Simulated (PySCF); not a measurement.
PySCF input (HF/def2-TZVPD):

```python
from pyscf import gto, scf, dft

mol = gto.M(
    atom='''
    C    -0.00000000   -0.00000000   -1.23960541
    N     0.00000000    0.00000000    0.00000000
    C     0.00000000    0.00000000    1.23960541
    ''',
    basis='def2-tzvpd',
    charge=0,
    spin=1,
    symmetry='D2h',
    verbose=4,
)

mf = scf.UHF(mol).density_fit(auxbasis='def2-universal-jkfit')
mf.conv_tol = 1e-9
mf.max_cycle = 100
mf.max_memory = 1500
mf.kernel()
if not mf.converged:
    mf = mf.newton()
    mf.kernel(mf.make_rdm1())
mf.analyze()
```

Output:

```
PySCF version 2.14.0

[INPUT] verbose = 4
[INPUT] num. atoms = 3
[INPUT] num. electrons = 19
[INPUT] charge = 0
[INPUT] spin (= nelec alpha-beta = 2S) = 1
[INPUT] symmetry D2h subgroup None
[INPUT] Mole.unit = angstrom
[INPUT] Symbol           X                Y                Z      unit          X                Y                Z       unit  Magmom
[INPUT]  1 C      0.000000000000   0.000000000000  -1.239605410000 AA    0.000000000000   0.000000000000  -2.342514727429 Bohr   0.0
[INPUT]  2 N      0.000000000000   0.000000000000   0.000000000000 AA    0.000000000000   0.000000000000   0.000000000000 Bohr   0.0
[INPUT]  3 C      0.000000000000   0.000000000000   1.239605410000 AA    0.000000000000   0.000000000000   2.342514727429 Bohr   0.0

nuclear repulsion = 43.5429492953246
point group symmetry = Dooh, use subgroup D2h
symmetry origin: [0. 0. 0.]
symmetry axis x: [1. 0. 0.]
symmetry axis y: [0. 1. 0.]
symmetry axis z: [0. 0. 1.]
num. orbitals of irrep Ag = 29
num. orbitals of irrep B1g = 7
num. orbitals of irrep B2g = 11
num. orbitals of irrep B3g = 11
num. orbitals of irrep Au = 5
num. orbitals of irrep B1u = 22
num. orbitals of irrep B2u = 13
num. orbitals of irrep B3u = 13
number of shells = 39
number of NR pGTOs = 156
number of NR cGTOs = 111
basis = def2-tzvpd
ecp = {}

******** <class 'pyscf.df.df_jk.DFSymAdaptedUHF'> ********
method = DFSymAdaptedUHF
initial guess = minao
damping factor = 0
level_shift factor = 0
DIIS = <class 'pyscf.scf.diis.CDIIS'>
diis_start_cycle = 1
diis_space = 8
diis_damp = 0
SCF conv_tol = 1e-09
SCF conv_tol_grad = None
SCF max_cycles = 100
direct_scf = False
number electrons alpha = 10  beta = 9
Freeze 0 electrons in irreps []
    19 free electrons in irreps Ag B1g B2g B3g Au B1u B2u B3u
Set gradient conv threshold to 3.16228e-05
******** <class 'pyscf.df.df.DF'> ********
auxbasis = def2-universal-jkfit
init E= -130.357391506056
alpha HOMO (B2g) = -0.0693413073099825  LUMO (B3g) = -0.0693413073099823
beta  HOMO (B1u) = -0.29636058593336  LUMO (B2g) = -0.0693413073099825

WARN: HOMO -0.0693413073099825 >= LUMO -0.0693413073099825

WARN: alpha-B2g HOMO -0.0693413073099825 > system LUMO -0.0693413073099825
[...]
beta  HOMO (B1u) = -0.498097465980852  LUMO (B3g) = 0.0210255970395549
  HOMO = -0.388527651493  LUMO = -0.00266638361007  gap/eV = 10.49982
Extra cycle  E= -130.072588072395  delta_E= -5.25e-11  |g|= 3.39e-06  |ddm|= 6.89e-06
converged SCF energy = -130.072588072395  <S^2> = 0.87017938  2S+1 = 2.1167705
**** SCF Summaries ****
Total Energy =                        -130.072588072394979
Nuclear Repulsion Energy =              43.542949295324561
One-electron Energy =                 -260.699825543330917
Two-electron Energy =                   87.084288175611405
Two-electron Coulomb Energy =          103.922198635913787
DFT Exchange-Correlation Energy =      -16.837910460302382
HOMO-LUMO gap [eV] =                    10.499819910523451
Wave-function symmetry = B2g
alpha occupancy for each irrep:     Ag  B1g  B2g  B3g   Au  B1u  B2u  B3u
                                     4    0    1    0    0    3    1    1
beta  occupancy for each irrep:     Ag  B1g  B2g  B3g   Au  B1u  B2u  B3u
                                     4    0    0    0    0    3    1    1
**** MO energy ****
alpha MO #1 (Ag #1), energy= -15.6577338313244 occ= 1
alpha MO #2 (B1u #1), energy= -11.363238414396 occ= 1
alpha MO #3 (Ag #2), energy= -11.3631936466949 occ= 1
alpha MO #4 (Ag #3), energy= -1.34443442511151 occ= 1
alpha MO #5 (B1u #2), energy= -1.07444575895459 occ= 1
alpha MO #6 (B3u #1), energy= -0.627086446120893 occ= 1
alpha MO #7 (B2u #1), energy= -0.591290743044511 occ= 1
alpha MO #8 (Ag #4), energy= -0.584301664836318 occ= 1
alpha MO #9 (B1u #3), energy= -0.535178524530224 occ= 1
alpha MO #10 (B2g #1), energy= -0.388527651492797 occ= 1
alpha MO #11 (B3g #1), energy= -0.00266638361007255 occ= 0
alpha MO #12 (Ag #5), energy= 0.0744555753517631 occ= 0
alpha MO #13 (B1u #4), energy= 0.114870858128942 occ= 0
alpha MO #14 (Ag #6), energy= 0.151034568354277 occ= 0
alpha MO #15 (B3u #2), energy= 0.152851376692445 occ= 0
alpha MO #16 (B2u #2), energy= 0.168799054191335 occ= 0
alpha MO #17 (B1g #1), energy= 0.237352109011323 occ= 0
alpha MO #18 (Ag #7), energy= 0.237365431962047 occ= 0
alpha MO #19 (B3u #3), energy= 0.260579398702216 occ= 0
alpha MO #20 (B1u #5), energy= 0.265023073181084 occ= 0
alpha MO #21 (B2u #3), energy= 0.280052718600884 occ= 0
alpha MO #22 (B2g #2), energy= 0.287446738477519 occ= 0
alpha MO #23 (B3g #2), energy= 0.302075372249093 occ= 0
alpha MO #24 (Au #1), energy= 0.331628260297252 occ= 0
alpha MO #25 (B1u #6), energy= 0.33167699302296 occ= 0
alpha MO #26 (Ag #8), energy= 0.360814462659588 occ= 0
alpha MO #27 (B3u #4), energy= 0.381862267632735 occ= 0
alpha MO #28 (Ag #9), energy= 0.389565681816475 occ= 0
alpha MO #29 (B2g #3), energy= 0.417496010588933 occ= 0
alpha MO #30 (B2u #4), energy= 0.417865922723396 occ= 0
alpha MO #31 (B3g #3), energy= 0.422926422711924 occ= 0
alpha MO #32 (Ag #10), energy= 0.43352987751534 occ= 0
alpha MO #33 (B1u #7), energy= 0.474022623927731 occ= 0
alpha MO #34 (B1u #8), energy= 0.521214430807273 occ= 0
alpha MO #35 (Ag #11), energy= 0.531845663756535 occ= 0
alpha MO #36 (B1g #2), energy= 0.532271818400899 occ= 0
alpha MO #37 (Ag #12), energy= 0.593859294028739 occ= 0
alpha MO #38 (B2u #5), energy= 0.797008824913207 occ= 0
alpha MO #39 (B3u #5), energy= 0.813282972691138 occ= 0
alpha MO #40 (B2g #4), energy= 0.877286447888219 occ= 0
alpha MO #41 (B3g #4), energy= 0.886179278629314 occ= 0
alpha MO #42 (B1u #9), energy= 0.888376912640759 occ= 0
alpha MO #43 (Ag #13), energy= 0.910152225513016 occ= 0
alpha MO #44 (Ag #14), energy= 0.98795017892351 occ= 0
alpha MO #45 (Au #2), energy= 1.0072052524036 occ= 0
alpha MO #46 (B1u #10), energy= 1.00808794547459 occ= 0
alpha MO #47 (B1g #3), energy= 1.0181333436184 occ= 0
alpha MO #48 (Ag #15), energy= 1.01897178962538 occ= 0
alpha MO #49 (B2g #5), energy= 1.07913907312726 occ= 0
alpha MO #50 (B3g #5), energy= 1.09203939400195 occ= 0
alpha MO #51 (B1u #11), energy= 1.23183849574515 occ= 0
alpha MO #52 (B3u #6), energy= 1.28210122095985 occ= 0
alpha MO #53 (B2u #6), energy= 1.2903241957903 occ= 0
alpha MO #54 (Ag #16), energy= 1.47027818521656 occ= 0
alpha MO #55 (B1u #12), energy= 1.49117401077445 occ= 0
alpha MO #56 (B1g #4), energy= 1.57647959611989 occ= 0
alpha MO #57 (Ag #17), energy= 1.57662834640043 occ= 0
alpha MO #58 (B1u #13), energy= 1.75980716127057 occ= 0
alpha MO #59 (B3u #7), energy= 1.80941389038168 occ= 0
alpha MO #60 (B2u #7), energy= 1.83035342924103 occ= 0
alpha MO #61 (Ag #18), energy= 1.89716446312027 occ= 0
alpha MO #62 (B2g #6), energy= 1.90839131457585 occ= 0
alpha MO #63 (B3g #6), energy= 1.9214499817983 occ= 0
alpha MO #64 (Ag #19), energy= 2.06192328474814 occ= 0
alpha MO #65 (B2g #7), energy= 2.23841176324472 occ= 0
alpha MO #66 (B3g #7), energy= 2.23848609056859 occ= 0
alpha MO #67 (B1u #14), energy= 2.31272023227902 occ= 0
alpha MO #68 (Ag #20), energy= 2.67699205825757 occ= 0
alpha MO #69 (B2u #8), energy= 2.70987181497021 occ= 0
alpha MO #70 (B3u #8), energy= 2.73052514085586 occ= 0
alpha MO #71 (B1u #15), energy= 2.84458396228343 occ= 0
alpha MO #72 (Au #3), energy= 2.84462828128832 occ= 0
alpha MO #73 (B3u #9), energy= 2.88661614257129 occ= 0
alpha MO #74 (B2u #9), energy= 2.8866161933418 occ= 0
alpha MO #75 (B2g #8), energy= 2.91682226102667 occ= 0
alpha MO #76 (B3g #8), energy= 2.91682260271476 occ= 0
alpha MO #77 (B3u #10), energy= 3.24946099796722 occ= 0
alpha MO #78 (B2u #10), energy= 3.25431506068723 occ= 0
alpha MO #79 (Ag #21), energy= 3.25772244496257 occ= 0
alpha MO #80 (B1g #5), energy= 3.25781513074768 occ= 0
alpha MO #81 (B1u #16), energy= 3.26261688690154 occ= 0
alpha MO #82 (Ag #22), energy= 3.34422362012478 occ= 0
alpha MO #83 (Au #4), energy= 3.36591056186058 occ= 0
alpha MO #84 (B1u #17), energy= 3.36602034022933 occ= 0
alpha MO #85 (B1g #6), energy= 3.45591448661543 occ= 0
alpha MO #86 (Ag #23), energy= 3.45593488139033 occ= 0
alpha MO #87 (B2g #9), energy= 3.52049713856501 occ= 0
alpha MO #88 (B3g #9), energy= 3.52183506316577 occ= 0
alpha MO #89 (B2u #11), energy= 3.79818867017619 occ= 0
alpha MO #90 (B3u #11), energy= 3.80687259811604 occ= 0
alpha MO #91 (B1u #18), energy= 4.13961214843197 occ= 0
alpha MO #92 (Ag #24), energy= 4.20048009710701 occ= 0
alpha MO #93 (B3u #12), energy= 4.2456896959178 occ= 0
alpha MO #94 (B2u #12), energy= 4.24568973958594 occ= 0
alpha MO #95 (B3g #10), energy= 4.52896549004553 occ= 0
alpha MO #96 (B2g #10), energy= 4.53699467140789 occ= 0
alpha MO #97 (Ag #25), energy= 4.56652138313409 occ= 0
alpha MO #98 (B1u #19), energy= 4.64960488393535 occ= 0
alpha MO #99 (Au #5), energy= 5.01078553810669 occ= 0
alpha MO #100 (B1u #20), energy= 5.01080533560049 occ= 0
alpha MO #101 (B1g #7), energy= 5.05493230578663 occ= 0
alpha MO #102 (Ag #26), energy= 5.05495786276636 occ= 0
[...]
```

The determinant is spin-contaminated: <S^2> is 0.87 against 0.75 for a pure state.
